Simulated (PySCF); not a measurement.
**A survey of ²⁹Si NMR shifts**

- geometry from GFN2-xTB
- NMR shieldings at PBE0/pcSseg-1/GIAO
- code: PySCF 2.14.0 with density-fitted response routines
- single conformer, equivalent nuclei averaged, no solvent, non-relativistic Hamiltonian

Shieldings were converted by a linear fit to measured shifts: ²⁹Si: δ = 279.94 − 0.822σ (rms 8.9 ppm, 72 shifts, 25.8 ppm with the 6 outliers that the fit left out vs TMS, solution or neat liquid). Occasional misses reach two or three times the rms, and more in compound classes unlike the fitted ones.

Task: Give the ²⁹Si shifts of `C=CC[C@@H]1C[C@@H]([Si@H](F)[SiH3])O1`, `C=C[C@@H]1[C@@H](F)CC[Si@@H]1O[SiH3]`, `C=CC[C@@H]1C[C@H]([Si@@H](F)[SiH3])O1`, `C=C[Si@@H]1[C@@H](CF)C[Si@H]1OC`, `C=C[Si@@](F)(O[SiH3])C1CCC1`, `C[SiH2]NCC(C)C`, `C[SiH2]C[C@@H]1C(=O)C[SiH2][C@@H]1F`, `C=C[Si@@H]1[C@H](CF)C[Si@@H]1OC`, `N#C[SiH2]C[SiH2]N`, `C[Si@](N)([SiH3])C#N`.

Result: 
```tsv
compound	environment	δ (ppm)
[CH2:1]=[CH:2][CH2:3][C@@H:4]1[CH2:5][C@@H:6]([Si@H:7]([F:8])[SiH3:9])[O:10]1	Si7: silicon bonded to C, F, Si, H	11.4
[CH2:1]=[CH:2][CH2:3][C@@H:4]1[CH2:5][C@@H:6]([Si@H:7]([F:8])[SiH3:9])[O:10]1	Si9: silicon bonded to Si, 3 H	-106.7
[CH2:1]=[CH:2][C@@H:3]1[C@@H:4]([F:5])[CH2:6][CH2:7][Si@@H:8]1[O:9][SiH3:10]	Si8: silicon bonded to 2 C, O, H, in a 5-membered ring	-1.9
[CH2:1]=[CH:2][C@@H:3]1[C@@H:4]([F:5])[CH2:6][CH2:7][Si@@H:8]1[O:9][SiH3:10]	Si10: silicon bonded to O, 3 H	-41.4
[CH2:1]=[CH:2][CH2:3][C@@H:4]1[CH2:5][C@H:6]([Si@@H:7]([F:8])[SiH3:9])[O:10]1	Si7: silicon bonded to C, F, Si, H	32.5
[CH2:1]=[CH:2][CH2:3][C@@H:4]1[CH2:5][C@H:6]([Si@@H:7]([F:8])[SiH3:9])[O:10]1	Si9: silicon bonded to Si, 3 H	-104.7
[CH2:1]=[CH:2][Si@@H:3]1[C@@H:4]([CH2:5][F:6])[CH2:7][Si@H:8]1[O:9][CH3:10]	Si8: silicon bonded to C, O, Si, H, in a 4-membered ring	-2.9
[CH2:1]=[CH:2][Si@@H:3]1[C@@H:4]([CH2:5][F:6])[CH2:7][Si@H:8]1[O:9][CH3:10]	Si3: silicon bonded to 2 C, Si, H, in a 4-membered ring	-13.6
[CH2:1]=[CH:2][Si@@:3]([F:4])([O:5][SiH3:6])[CH:7]1[CH2:8][CH2:9][CH2:10]1	Si3: silicon bonded to 2 C, F, O	-27.9
[CH2:1]=[CH:2][Si@@:3]([F:4])([O:5][SiH3:6])[CH:7]1[CH2:8][CH2:9][CH2:10]1	Si6: silicon bonded to O, 3 H	-41.0
C[SiH2]NCC(C)C	silicon bonded to C, N, 2 H	-38.0
[CH3:1][SiH2:2][CH2:3][C@@H:4]1[C:5](=[O:6])[CH2:7][SiH2:8][C@@H:9]1[F:10]	Si2: silicon bonded to 2 C, 2 H	-42.0
[CH3:1][SiH2:2][CH2:3][C@@H:4]1[C:5](=[O:6])[CH2:7][SiH2:8][C@@H:9]1[F:10]	Si8: silicon bonded to 2 C, 2 H, in a 5-membered ring	-43.9
[CH2:1]=[CH:2][Si@@H:3]1[C@H:4]([CH2:5][F:6])[CH2:7][Si@@H:8]1[O:9][CH3:10]	Si8: silicon bonded to C, O, Si, H, in a 4-membered ring	-3.5
[CH2:1]=[CH:2][Si@@H:3]1[C@H:4]([CH2:5][F:6])[CH2:7][Si@@H:8]1[O:9][CH3:10]	Si3: silicon bonded to 2 C, Si, H, in a 4-membered ring	-24.6
[N:1]#[C:2][SiH2:3][CH2:4][SiH2:5][NH2:6]	Si5: silicon bonded to C, N, 2 H	-33.7
[N:1]#[C:2][SiH2:3][CH2:4][SiH2:5][NH2:6]	Si3: silicon bonded to 2 C, 2 H	-65.6
[CH3:1][Si@:2]([NH2:3])([SiH3:4])[C:5]#[N:6]	Si2: silicon bonded to 2 C, N, Si	-29.1
[CH3:1][Si@:2]([NH2:3])([SiH3:4])[C:5]#[N:6]	Si4: silicon bonded to Si, 3 H	-103.8
```

Timing: 10 timed runs behind this (PBE0/pcSseg-1 NMR shielding; inputs of 14 to 23 atoms) took 34 s to 2.5 min of wall time each (median 97 s), on one thread of Arm Neoverse N1 or Arm Neoverse V1. The hosts were shared with other jobs, which can slow a run.
